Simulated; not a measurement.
Consider the formal exchange of groups at the Sb–C bond: `[CH3][Sb]([CH3])[OH]` + `C=[C](F)[GaH2]` → `[CH3][Sb]([OH])[GaH2]` + `C=C(C)F`.

Isolated molecules relaxed with PBE0-D4/def2-TZVP; ΔE leaves out vibrations. CBS: MP2 limit from def2 TZ/QZ plus the TZ coupled-cluster correction, frozen cores. Functionals use def2-TZVPP. B3LYP here is the variant with VWN-RPA as its local correlation; programs differ in this. def2 core potentials past Kr. For Ga, Sb outer-core shells are correlated without core-valence functions, which leaves a few kJ/mol of doubt a bond. Scalar relativity is left out up to krypton. One conformer a species, not always the lowest.

`[CH3][Sb]([CH3])[OH]`:

Cartesian coordinates in Å:
```
C -1.017 1.003 -0.837
Sb 0.178 -0.777 -0.833
C 1.505 -0.051 0.686
O -0.994 -1.709 0.463
H -0.420 1.854 -1.171
H -1.368 1.177 0.181
H -1.871 0.882 -1.502
H 2.217 -0.826 0.968
H 2.051 0.821 0.321
H 0.906 0.227 1.554
H -1.188 -2.601 0.169
```

`C=[C](F)[GaH2]`:

```xyz
8

C     0.810    0.250    1.146
C    -0.343    0.061    0.514
F    -1.483    0.098    1.245
Ga   -0.506   -0.273   -1.417
H     1.735    0.225    0.583
H     0.858    0.432    2.215
H    -1.910   -0.484   -2.067
H     0.838   -0.308   -2.220
```

`[CH3][Sb]([OH])[GaH2]`:

Z-matrix (Å, degrees):
```
C
Sb 1 2.175
H 1 1.092 2 109.7
H 1 1.090 2 111.9 3 -121.8
H 1 1.090 2 107.4 3 118.4
O 2 1.983 1 97.2 3 168.4
Ga 2 2.641 1 91.1 3 71.3
H 6 0.961 2 112.4 1 -67.2
H 7 1.581 2 118.3 1 97.8
H 7 1.575 2 122.9 1 -80.7
```

`C=C(C)F`:

```xyz
9

C     0.709    1.011    0.681
C    -0.146    0.030    0.457
C    -0.387   -0.721   -0.796
F    -0.938   -0.398    1.459
H     0.781    1.474    1.657
H     1.350    1.362   -0.115
H    -0.203   -1.787   -0.641
H    -1.429   -0.610   -1.109
H     0.263   -0.360   -1.592
```

```
             level  ΔE (kJ/mol)
            PBE-D4        -53.4
           PBE0-D4        -54.9
          B3LYP-D4        -50.3
           ωB97X-V        -42.8
            B2PLYP        -44.2
              PBE0        -54.9
SCS-MP2/def2-TZVPP        -35.3
      HF/CBS(def2)        -48.2
```

Task: What does CCSD(T)/CBS give? (Estimate.)

Result: The calculation gave: -36.9 kJ/mol. The listed levels differ from it by -16.5, -18.0, -13.4, -5.9, -7.3, -18.0, 1.6, -11.3 kJ/mol.

Largest T1 diagnostic among the species: 0.014.

In def2-TZVPP, CCSD(T) changes the Hartree–Fock value by +13.0 kJ/mol (the triples alone add +1.8 kJ/mol) and MP2 changes it by +14.7 kJ/mol.

CCSD(T)/CBS has its own doubt, a few kJ/mol and more with outer-core shells, so smaller differences from it don't rank the levels.

Wall times of runs on species here (8 to 11 atoms): PBE-D4/def2-TZVPP single point (4 runs), 1.3 to 2.5 s each; PBE0-D4/def2-TZVPP single point (4 runs), 1.4 to 3.2 s each; B3LYP-D4/def2-TZVPP single point (4 runs), 1.9 to 4.8 s each; PBE0-D4/def2-TZVP relaxation (4 runs), 11 to 64 s each; PBE0-D4/def2-TZVP vibrational analysis (3 runs), 53 s to 2.4 min each; CCSD(T)/def2-TZVPP single point (4 runs), 37 s to 4.4 min each. They ran on 2 to 4 threads of Arm Neoverse V1 or Arm Neoverse V2. The hosts were shared, and the program was a development build.
